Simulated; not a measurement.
The numbers below are computed, except where a source is named.
Pa V, configuration [Xe] 4f14 5d10 5f1 6p6 7s2 (not the ground configuration). Code: a radial shooting solver on a logarithmic mesh with Libxc functionals. Model: scalar-relativistic Kohn-Sham, PBEsol, spin-unpolarised, spherical densities, finite nucleus; Fermi nuclear charge, rms radius 5.6995 fm.

Unscreened Slater integrals over Kohn-Sham orbitals (hartree).

integral,value
"F0(7s,7s)",0.30604
"F0(7s,5f)",0.37762
"G3(7s,5f)",0.030106
"F0(7s,6p)",0.36146
"G1(7s,6p)",0.041601
"F0(7s,5d)",0.39352
"G2(7s,5d)",0.020378
"F0(5f,5f)",0.69630
"F2(5f,5f)",0.35403
"F4(5f,5f)",0.23271
"F6(5f,5f)",0.17124
"F0(5f,6p)",0.58358
"F2(5f,6p)",0.27326
"G2(5f,6p)",0.18502
"G4(5f,6p)",0.13833
"F0(5f,5d)",0.80712
"F2(5f,5d)",0.38509
"F4(5f,5d)",0.24774
"G1(5f,5d)",0.45375
"G3(5f,5d)",0.28075
"G5(5f,5d)",0.20043
"F0(6p,6p)",0.52708
"F2(6p,6p)",0.29055
"F0(6p,5d)",0.63491
"F2(6p,5d)",0.22428
"G1(6p,5d)",0.068634
"G3(6p,5d)",0.066128
"F0(5d,5d)",1.0016
"F2(5d,5d)",0.53232
"F4(5d,5d)",0.36282

Derived for the open shells (J is the average intra-shell exchange parameter used in DFT+U). 5f: F4/F2 = 0.657, F6/F2 = 0.484, J = (286 F2 + 195 F4 + 250 F6)/6435 = 0.02944 hartree.

Time and hardware: the calculation behind this took 0.18 s on one thread (processor not recorded).
